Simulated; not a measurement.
The magnesium ion Mg3+, configuration [He] 2s1.75 2p5.25 (fractional occupations, a model configuration).

Calculated with a radial shooting solver on a logarithmic mesh with Libxc functionals: scalar-relativistic Kohn-Sham, r2SCAN, spin-polarised, spherical densities, finite nucleus; open shells are filled with parallel spins first; meta-GGA in the generalised Kohn-Sham scheme; Fermi nuclear charge, rms radius 3.057 fm.

Energy parts (Ry):
total: -392.46259
kinetic: 393.06181
electron-nucleus: -909.25944
Hartree: 153.89096
exchange-correlation: -30.15592

Orbitals (lengths in bohr, moments of r in powers of bohr; r(90%) holds 90 % of the orbital's charge):
| orbital | occ. | eigenvalue (Ry) | <r^2> | <1/r> | r(90%) |
|---|---|---|---|---|---|
| 1s up | 1 | -97.51828 | 0.02298 | 11.63 | 0.233 |
| 1s down | 1 | -97.39811 | 0.02294 | 11.64 | 0.233 |
| 2s up | 1 | -9.80928 | 0.5315 | 2.190 | 1.05 |
| 2s down | 0.75 | -9.56081 | 0.5406 | 2.169 | 1.06 |
| 2p up | 3 | -7.27486 | 0.5098 | 2.066 | 1.07 |
| 2p down | 2.25 | -7.00890 | 0.5246 | 2.047 | 1.08 |

The highest occupied level is 2p down at -95.361 eV. Spin moment in Bohr magnetons: 1. The electron density at the nucleus is 1154 e/bohr^3 (large components only). The density falls to 0.001 e/bohr^3 at r = 2.03 bohr.

Run time: the run behind this needed 0.12 s of wall time on one thread of Arm Neoverse N1. The host was shared with other jobs.
